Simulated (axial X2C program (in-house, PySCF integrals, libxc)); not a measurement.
AtF: from the spin-free to the two-component result

Calculated with an axial X2C code built on PySCF integrals. Spin-free means the one-electron spin-free X2C Hamiltonian; two-component (2c) means X2C with spin–orbit coupling and atomic mean-field two-electron Coulomb and Gaunt terms, so the difference of the two also holds small scalar two-electron terms. Basis: At dyall-cv3z [12s14p10d5f1g], F dyall-av3z [7s6p3d2f] (cores contracted in-house); Gaussian nuclei, density fitting, unrestricted open shells. Masses: At 209.987 u, F 18.998 u.

Spin-free state: M_S = 0, Λ = 0 (closed shell); fragments At + F.

| level | Re (Å) | ωe (cm⁻¹) | De (eV) | μ (D) |
| --- | --- | --- | --- | --- |
| PBE0 | 1.996 | 592.1 | 2.872 | -2.45 |
| HF | 1.964 | 642.5 | 0.783 | -2.79 |
| MP2 | 1.998 | 589.8 | 3.144 | n/a |
| CCSD | 1.991 | 598.1 | 2.737 | n/a |
| CCSD(T) | 2.002 | 580.1 | n/a | n/a |
| TPSS | 2.021 | 563.0 | 3.206 | -2.36 |
| B97-3 | 2.004 | 580.9 | 2.863 | -2.55 |
| PW91 | 2.027 | 553.6 | 3.402 | -2.40 |

Correlated methods: 24 electrons correlated (number of frozen shells: At 5 s, 4 p, 2 d, 1 f; F 1 s), 230 virtual spin orbitals or spinors in MP2, 140 natural virtuals in coupled cluster.

Dipoles are positive if F is the positive end.

Two-component determinant lowest at the distance of the search:

Ω = 0 (closed shell); fragments At + F.

| level | Re (Å) | ωe (cm⁻¹) | De (eV) | μ (D) |
| --- | --- | --- | --- | --- |
| PBE0 | 2.050 | 522.4 | 2.646 | -3.12 |
| HF | 2.016 | 564.5 | 0.492 | -3.54 |
| MP2 | 2.047 | 530.7 | 2.875 | n/a |
| CCSD | 2.040 | 534.8 | 2.455 | n/a |
| CCSD(T) | 2.052 | 517.9 | n/a | n/a |
| TPSS | 2.075 | 497.7 | 3.007 | -2.97 |
| B97-3 | 2.061 | 509.9 | 2.630 | -3.24 |
| PW91 | 2.087 | 484.1 | 3.198 | -3.07 |

(1) From the two tables, how do the constants change at the CCSD(T) level (2c against spin-free)?

One determinant describes the state; a PBE0 search over occupations chose it and may have missed a lower one. The closed shell is kept restricted, so the energy runs too high when the bond is stretched far. De is counted from the lowest determinant-based energies of the atoms at the same level, without counterpoise correction. De is not given where an atomic determinant may have missed its ground term or J level, or where the truncated virtual space spoils (T). CCSD and (T) use frozen natural virtuals with an MP2 correction for the truncation; (T) itself is uncorrected, so its De runs slightly low. In 2c an atomic determinant is not the ground J level, so De misses part of the atomic spin–orbit lowering. This holds for PBE0, TPSS, B97-3, PW91. The functionals have no current-density term, which raises determinants with orbital currents, atoms included.

Answers

(1) At the CCSD(T) level Re goes up by 0.050 Å and ωe falls by 62.2 cm⁻¹.

Run times: 14 timed runs behind this (inputs of 2 atoms) took 3.1 s to 9.8 min of wall time each (median 9.3 s), on 2 threads of Arm Neoverse N1. The hosts were shared with other jobs, which can slow a run.
